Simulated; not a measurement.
A set of 12 reactions (group exchange), with CCSD(T)/CBS values in kJ/mol:

```csv
reaction,ΔE
`N[SiH2][SiH](N)F` + `ClC(Br)Br` → `N[SiH2][SiH](N)Cl` + `FC(Br)Br`,42.2
`CBCC[SiH3]` + `BB` → `BBC[SiH3]` + `CBC`,-74.6
`C[O][Mg][S]C` + `F[SiH]1BC1` → `C[C@H]1B[Si@@H]1F` + `C[O][Mg][SH]`,-21.5
`C[SiH2][SiH2][SiH3]` + `BC(N)=[Se]` → `CBC(N)=[Se]` + `[SiH3][SiH2][SiH3]`,-0.2
`C[O][Mg][S]C` + `OC(O)O` → `C[O][Mg][OH]` + `CSC(O)O`,0.0
`OC1(Cl)C[SiH2]1` + CH₄ → `CC1(O)C[SiH2]1` + HCl,-13.7
`CBCC[SiH3]` + `F[SiH](F)F` → `CB[Si](F)(F)F` + `CC[SiH3]`,23.7
`FC(F)(F)C[O][Ge]([Cl])([Cl])[Cl]` + `CNC(C)C` → `CC(C)[NH][Ge]([Cl])([Cl])[Cl]` + `COCC(F)(F)F`,13.8
`[NH2][Zr]([OH])([F])[Cl]` + `C#C` → `C#[C][Zr]([OH])([F])[Cl]` + NH₃,36.4
`F[Si]([SiH3])(Cl)Br` + `BO` → `OB[Si](F)([SiH3])Cl` + HBr,122.9
`[OH][Ga]([F])[CH2]Br` + `CBO` → `OBCCBr` + `[OH][GaH][F]`,30.5
`[GeH3][S][SiH2]I` + `[SiH3]/C=C/Br` → `[SiH3][SiH2][S][GeH3]` + `Br/C=C/I`,136.1
```

Isolated molecules relaxed with PBE0-D4/def2-TZVP; ΔE leaves out vibrations. CCSD(T)/CBS is the MP2 limit (def2-TZVPP, def2-QZVPP) plus CCSD(T) − MP2 in def2-TZVPP, frozen cores. This one scheme is used for every species. Double bonds are as drawn, so ΔE can hold a change between cis and trans. DFT in def2-TZVPP. B3LYP here is the variant with VWN-RPA as its local correlation; programs differ in this. def2 core potentials past Kr. For Br, Ga, Ge, I, Mg, Se, Zr outer-core shells are correlated without core-valence functions, which leaves a few kJ/mol of doubt a bond. Scalar relativity is left out up to krypton. Each species was taken in one conformer, which may not be the lowest. Close contacts that the SMILES don't draw, and that count in the energies: Se···B 2.27 Å in `BC(N)=[Se]`; Se···B 2.36 Å in `CBC(N)=[Se]`.

Q: Give the mean, mean absolute and largest difference (level minus CCSD(T)/CBS, kJ/mol) for: B3LYP-D4, ωB97X-V, B2PLYP, PBE, r2SCAN, PBE0, B3LYP, HF/def2-TZVPP, SCS-MP2/def2-TZVPP, CCSD/def2-TZVPP, CCSD(T)/def2-TZVPP, SCS-MP2/def2-QZVPP, HF/CBS(def2), CCSD/CBS(def2). (An estimate is asked.)

A: Computed: 
| level | mean | mean absolute | largest |
| --- | --- | --- | --- |
| B3LYP-D4 | -2.7 | 4.7 | -10.5 |
| ωB97X-V | -1.0 | 4.6 | -12.2 |
| B2PLYP | -0.4 | 2.3 | 5.4 |
| PBE | -4.0 | 7.9 | -16.7 |
| r2SCAN | -1.4 | 4.5 | -16.4 |
| PBE0 | -1.9 | 6.1 | -15.9 |
| B3LYP | -1.4 | 4.9 | -10.0 |
| HF/def2-TZVPP | 3.5 | 8.8 | 28.6 |
| SCS-MP2/def2-TZVPP | 0.5 | 2.2 | -4.6 |
| CCSD/def2-TZVPP | -1.2 | 3.2 | 9.1 |
| CCSD(T)/def2-TZVPP | -1.9 | 3.4 | 7.1 |
| SCS-MP2/def2-QZVPP | 1.6 | 3.1 | 6.4 |
| HF/CBS(def2) | 3.7 | 8.5 | 25.7 |
| CCSD/CBS(def2) | 0.7 | 1.4 | 3.7 |

The largest T1 diagnostic in the set is 0.018, for `BC(N)=[Se]` (customary mark 0.02).

CCSD(T)/CBS is a level of theory with its own doubt, and the functionals carry their triple-zeta basis error, so these figures describe this set and don't rank the functionals.

Wall-clock times of runs on species here (2 to 16 atoms): PBE0-D4/def2-TZVPP single point (46 runs), 0.2 to 7.5 s each on 2 to 5 threads, plus one NVIDIA H100 GPU for 2 of the runs; wB97X-V/def2-TZVPP single point (46 runs), 0.6 to 19 s each on 2 to 5 threads, plus one NVIDIA H100 GPU for 2 of the runs; PBE0-D4/def2-TZVP relaxation (46 runs), 0.65 s to 2.3 min each on 2 to 5 threads, plus one NVIDIA H100 GPU for 2 of the runs; PBE0-D4/def2-TZVP vibrational analysis (39 runs), 1.5 s to 6.7 min each on 2 to 5 threads, plus one NVIDIA H100 GPU for 2 of the runs. They ran on various AMD EPYC, Arm Neoverse and Intel Xeon processors (where recorded). Some hosts and some GPUs were shared with other jobs. The program was a development build.
